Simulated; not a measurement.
Several settings on one geometry of OsCO octafluoroporphyrin (C21H4F8N4OOs) (that of the charge 0 singlet, r2SCAN-D4/def2-SVP). The program on 4 threads of AMD EPYC 7R13 on a shared host and a share (37 GiB) of an NVIDIA H100 80GB HBM3; times are rough.

```xyz
39

F    -2.529    4.866   -0.214
C    -1.512    4.020   -0.159
C    -0.173    4.292   -0.158
F     0.434    5.466   -0.213
C     0.521    3.028   -0.106
C     1.904    2.874   -0.107
C     2.584    1.659   -0.108
N     2.009    0.408   -0.079
C     3.026   -0.522   -0.109
C     2.872   -1.906   -0.109
C     1.657   -2.586   -0.107
N     0.405   -2.011   -0.078
C    -0.524   -3.027   -0.106
C    -1.908   -2.873   -0.106
C    -2.588   -1.658   -0.105
N    -2.013   -0.407   -0.078
C    -3.030    0.523   -0.105
C    -2.875    1.907   -0.106
C    -1.660    2.587   -0.107
N    -0.409    2.012   -0.078
C    -4.293   -0.171   -0.155
F    -5.467    0.436   -0.207
C    -4.022   -1.510   -0.155
F    -4.868   -2.527   -0.208
C     0.170   -4.290   -0.157
F    -0.438   -5.465   -0.211
C     1.509   -4.019   -0.157
F     2.525   -4.865   -0.212
C     4.289    0.172   -0.163
F     5.463   -0.435   -0.219
C     4.018    1.511   -0.162
F     4.864    2.528   -0.217
H     2.509    3.785   -0.134
H     3.782   -2.510   -0.136
H    -2.512   -3.784   -0.131
H    -3.786    2.511   -0.132
Os   -0.002    0.001    0.131
C    -0.002    0.000    1.927
O    -0.003    0.000    3.094
```

Totals from different functionals, basis sets or treatments of relativity can't be compared as stabilities.

In the def2 sets Os takes a core potential; there is no spin–orbit coupling. Correlated methods freeze 34 core orbitals; core or outer-core shells of Os are correlated, in sets that lack core-valence functions.

The spins typed aren't always the lowest for that charge.

(1) Give the basis size and estimate the energy, ⟨S²⟩ and time of these runs.

| run | method | charge | state | further keys |
| --- | --- | --- | --- | --- |
| 1 | UKS BLYP-D4/def2-SVP | 0 | triplet | fitting: {mean_field: def2-universal-jkfit}; final_grid: {core_spheres: 8, valence_spheres: 7, degree: 23}; scf: {omitted_lower_state_checks: [starts]} |
| 2 | UKS PBE0-DH/def2-SVPD | 0 | triplet | fitting: {mean_field: def2-universal-jkfit}; scf: {omitted_lower_state_checks: [starts]}; forces asked |
| 3 | RKS BHLYP/def2-SVPD | 0 | singlet | fitting: {mean_field: def2-universal-jkfit}; scf: {lower_state_search: off} |

## Answers

(1) 
```json
{"run": "1", "functions": "528", "energy (Eh)": "-1984.6723", "⟨S²⟩": "2.01", "wall time": "15 s"}
{"run": "2", "functions": "774", "energy (Eh)": "-1982.7452", "⟨S²⟩": "2.15", "wall time": "64 s"}
{"run": "3", "functions": "774", "energy (Eh)": "-1983.9268", "⟨S²⟩": "–", "wall time": "5 s"}
```

At UKS PBE0-DH/def2-SVPD the charge 0 triplet is spin-contaminated (final ⟨S²⟩ up to 2.15, 2.00 for a pure state). The restricted singlet is unstable towards broken spin symmetry in Hartree–Fock (as tested in another run); at RKS BHLYP/def2-SVPD this wasn't settled.
